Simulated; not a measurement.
All-electron atom: Si X in [He] 2s2 2p1. Calculated with a radial shooting solver on a logarithmic mesh with Libxc functionals: Dirac Kohn-Sham, PBEsol, spin-unpolarised, spherical densities, finite nucleus; open shells are shared between the two j in proportion to 2j + 1; Fermi nuclear charge, rms radius 3.1224 fm.

Spin-orbit splittings of the eigenvalues, e(l+1/2) - e(l-1/2), with zeta = 2 splitting/(2l+1) and mean radii in bohr:

shell	occ.	splitting (eV)	zeta (eV)	<r> j=l-1/2	<r> j=l+1/2
2p	1	1.000	0.6669	0.4319	0.4333
3p	0	0.2487	0.1658	1.171	1.173

Cost: the calculation behind this took 0.05 s on one thread (processor not recorded).
